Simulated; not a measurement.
Species: neutral flerovium. Configuration: [Rn] 5f14 6d10 7s2 7p2 (a chosen configuration; the ground configuration is not known). Method: Dirac Kohn-Sham, BLYP, spin-unpolarised, spherical densities, finite nucleus; open shells are shared between the two j in proportion to 2j + 1; Fermi nuclear charge, rms radius 6.1 fm (estimated from 0.836 A^(1/3) + 0.57 fm); computed with a radial shooting solver on a logarithmic mesh with Libxc functionals.

Radial electron density D(r) = 4 pi r^2 rho(r):

```
   r/bohr * D(r) (the largest magnitude, 237, reaches the edge; | marks zero)
 0.001178 |                      *
 0.001635 |                             *
 0.002269 |                                    *
  0.00315 |                                           *
 0.004373 |                                                *
 0.006071 |                                                *
 0.008428 |                                            *
   0.0117 |                                        *
  0.01637 |                                          *
  0.02273 |                                                 *
  0.03155 |                                                     *
   0.0438 |                                              *
   0.0608 |                                              *
   0.0844 |                                                      *
   0.1172 |                                            *
   0.1626 |                                      *
   0.2258 |                                         *
   0.3134 |                       *
   0.4351 |                 *
    0.604 |              *
   0.8384 |       *
    1.164 |    *
    1.616 | *
    2.243 |*
    3.114 *
    4.322 *
        6 *
    8.329 *
    11.56 *
```

D(r) has 5 maxima, at r = 0.00530, 0.0298, 0.0864, 0.205, 0.471 bohr, and minima at 0.0131, 0.0522, 0.149, 0.402 bohr, inside which lie 2.29, 10.47, 30.24, 63.75 electrons.

Run time: the run behind this needed 0.21 s on one thread (processor not recorded).
